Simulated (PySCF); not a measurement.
# Finite-field polarisability of Si⁻ (silicon, charge -1)

[Ne] 3s2 3p3, high-spin 4S determinant. All numbers are calculated (PySCF 2.14, scalar relativity by spin-free X2C-1e, in aug-cc-pCVTZ-DK (8s7p5d3f, 75 functions)). Frozen: [Ne]. Energy changes in a uniform field (μhartree):

```json
{"axis": "x", "F (au)": "0.0014", "HF": "-104.733", "MP2": "-103.296", "CCSD": "-104.983", "CCSD(T)": "-106.021"}
{"axis": "x", "F (au)": "0.0028", "HF": "-419.718", "MP2": "-413.710", "CCSD": "-420.571", "CCSD(T)": "-424.702"}
```

Derive α along x at CCSD(T) from the two fields.

With ΔE = −αF²/2 − γF⁴/24, α = −(16 ΔE(F) − ΔE(2F))/(6F²) = 108.1 bohr³.

And the mean polarisability at each level?

HF 106.8, MP2 105.4, CCSD 107.1, CCSD(T) 108.1 bohr³.

The polarisability of an anion needs two sets of diffuse s and p functions; this basis lacks them, so these values show the method and not the converged property.
